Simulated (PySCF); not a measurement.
CLi6. Atoms are numbered in the order given.

```xyz
7

C      0.0000     0.0000     0.0000
Li     0.0000     2.0011     0.0000
Li     0.0000    -2.0011     0.0000
Li    -2.0011     0.0000     0.0000
Li     2.0011     0.0000     0.0000
Li     0.0000     0.0000     2.0011
Li     0.0000     0.0000    -2.0011
```
Charge 0, spin multiplicity 1.

Coordinates come from a PBE-D3(BJ)/def2-TZVP optimisation.

These are PySCF with PBE-D3(BJ)/def2-TZVP values and carry that method's errors.

Frequencies are harmonic and unscaled.

Modes within 1.5 cm⁻¹ of each other (mostly degenerate sets) share a row, with their intensities summed.

```
mode   ν (cm⁻¹)  IR (km/mol)  moving atoms (share of kinetic energy)
-----  --------  -----------  --------------------------------------
1–3         198          0.0                                Li 100 %
4–6         264          0.0                                Li 100 %
7–9         278        356.6                         Li 76 %, C 24 %
10–11       450          0.0                                Li 100 %
12          485          0.0                                Li 100 %
13–15       625          5.1                         C 54 %, Li 46 %
```
